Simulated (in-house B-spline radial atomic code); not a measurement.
Radial electron density of At⁷⁺, [Xe] 4f14 5d10. Level of theory: scalar-relativistic (X2C) TPSSh, spin-polarised, spherical fractional occupations, Fermi nucleus of rms radius 5.53912 fm; calculated with an all-electron radial atomic-structure program (B-spline basis).

One-electron X2C: radii and densities carry no picture-change correction, so inner-shell <1/r> comes out high (for 1s by about 2 % at Z = 33, 5 % at 54, 10 % at 75, 30 % at 118) and <r> low.

Columns: r (bohr), 4πr²n(r) (electrons per bohr), bar.

```
0.000235    4.019 #
0.000289    5.284 #
0.000355    6.902 ##
0.000437    8.996 ##
0.000537    11.65 ###
0.000659    14.99 ####
 0.00081    19.24 #####
0.000996    24.55 #######
 0.00122    30.97 ########
  0.0015    38.92 ###########
 0.00185    48.55 #############
 0.00227    59.48 ################
 0.00279    71.85 ####################
 0.00343    85.16 #######################
 0.00421    98.46 ###########################
 0.00518    110.8 ##############################
 0.00636    120.4 #################################
 0.00782    125.7 ##################################
 0.00961    125.6 ##################################
  0.0118    120.3 #################################
  0.0145    112.1 ##############################
  0.0178    105.8 #############################
  0.0219    107.1 #############################
  0.0269    119.5 ################################
  0.0331    140.4 ######################################
  0.0407    158.8 ###########################################
    0.05    161.9 ############################################
  0.0614    147.3 ########################################
  0.0754    129.7 ###################################
  0.0927    129.9 ###################################
   0.114    147.2 ########################################
    0.14    152.1 #########################################
   0.172    125.8 ##################################
   0.211     94.1 ##########################
    0.26    91.75 #########################
   0.319    105.1 #############################
   0.392    95.45 ##########################
   0.482    62.88 #################
   0.592    38.09 ##########
   0.728    30.46 ########
   0.894    26.66 #######
     1.1    18.36 #####
    1.35    9.249 ###
    1.66     3.24 #
    2.04   0.7611 
    2.51   0.1094 
    3.08 0.008544 
    3.79 0.0003005
```

On this grid the curve has 4 maxima, near 0.00782, 0.05, 0.14, 0.319 bohr.

The 5p up radial function P(r) = rR(r), positive near the nucleus:

```tsv
r (bohr)	P
0.000355	0.001258
0.000537	0.002197
0.00081	0.003871
0.00122	0.006916
0.00185	0.01265
0.00279	0.02312
0.00421	0.04224
0.00636	0.07618
0.00961	0.1327
0.0145	0.2157
0.0219	0.3111
0.0331	0.3565
0.05	0.2291
0.0754	-0.1394
0.114	-0.4798
0.172	-0.1847
0.26	0.5908
0.392	0.4255
0.592	-0.8012
0.894	-1.236
1.35	-0.5822
2.04	-0.09302
3.08	-0.003607
```

The run behind this needed 0.63 s of wall time on one thread (processor not recorded).
